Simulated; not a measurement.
Isolated molecules relaxed with PBE0-D4/def2-TZVP; ΔE leaves out vibrations. CCSD(T)/CBS is the MP2 limit (def2-TZVPP, def2-QZVPP) plus CCSD(T) − MP2 in def2-TZVPP, frozen cores. Functionals use def2-TZVPP. B3LYP here is the variant with VWN-RPA as its local correlation; programs differ in this. def2 core potentials past Kr. For Te outer-core shells are correlated without core-valence functions, which leaves a few kJ/mol of doubt a bond. One conformer a species, not always the lowest.

`C[Te][SiH2][SiH3]` + `C=C1C=C1O` → `C=C1C=C1OC` + `[SiH3][SiH2][TeH]`  (substitution at a C–Te bond)

```tsv
level	ΔE (kJ/mol)	difference from CCSD(T)/CBS
PBE-D4	49.8	-2.9
r2SCAN-D4	46.4	-6.3
PBE0-D4	48.6	-4.1
B3LYP-D4	44.5	-8.2
ωB97X-V	41.7	-11.0
ωB97M-V	46.1	-6.6
B2PLYP	45.0	-7.7
PBE	48.0	-4.7
r2SCAN	46.1	-6.6
PBE0	46.9	-5.8
B3LYP	41.2	-11.5
HF/def2-TZVPP	30.7	-22.0
MP2/def2-TZVPP	54.4	1.7
SCS-MP2/def2-TZVPP	48.2	-4.5
CCSD/def2-TZVPP	44.1	-8.6
CCSD(T)/def2-TZVPP	46.3	-6.4
HF/def2-QZVPP	31.0	-21.7
MP2/def2-QZVPP	58.2	5.5
SCS-MP2/def2-QZVPP	51.8	-0.9
HF/CBS(def2)	31.0	-21.7
MP2/CBS(def2)	60.9	8.2
CCSD/CBS(def2)	50.5	-2.2
CCSD(T)/CBS	52.7	0
```

Largest T1 diagnostic among the species: 0.013.

In def2-TZVPP, CCSD(T) changes the Hartree–Fock value by +15.6 kJ/mol (the triples alone add +2.2 kJ/mol) and MP2 changes it by +23.8 kJ/mol. The D4 term adds +3.3 kJ/mol with B3LYP and +1.7 kJ/mol with PBE0; it sums over pairs of atoms, weighted by their polarisabilities, and B3LYP, whose exchange is more repulsive, gets the larger term.

CCSD(T)/CBS has its own doubt, a few kJ/mol and more with outer-core shells, so smaller differences from it don't rank the levels.

Wall-clock times of runs on species here (9 to 12 atoms): PBE-D4/def2-TZVPP single point (4 runs), 2.6 to 3.8 s each; r2SCAN-D4/def2-TZVPP single point (4 runs), 4.6 to 7.5 s each; wB97X-V/def2-TZVPP single point (4 runs), 7 to 12 s each; wB97M-V/def2-TZVPP single point (4 runs), 10 to 17 s each; PBE0-D4/def2-TZVP relaxation (4 runs), 21 to 41 s each; CCSD(T)/def2-TZVPP single point (4 runs), 92 s to 5.2 min each. They ran on 2 to 4 threads of Arm Neoverse V1 or Arm Neoverse V2. The hosts were shared, and the program was a development build.
